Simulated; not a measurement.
thulium atom (Tm), doublet (core potentials on Tm).

Input for the program:
Input:
```yaml
crystal:
  periodic: [false, false, false]
  atoms:
    - {symbol: Tm, position_ang: [0.00000000, 0.00000000, 0.00000000]}
basis:
  gaussian:
    orbitals: def2-SV_P_.json
hamiltonian:
  xc: revpbe
magnetization: {spin_polarized: true, initial_magnetization: 1}
```
The basis file holds def2-SV(P) in the JSON format of the Basis Set Exchange.

Problem. Predict the number of basis functions from the program with REVPBE/def2-SV(P).

Solution. 72

Problem. Estimate the <S^2> that REVPBE/def2-SV(P) returns for this input.

Solution. 0.751

Problem. Predict the total energy from REVPBE/def2-SV(P).

Solution. -1085.938969 Ha
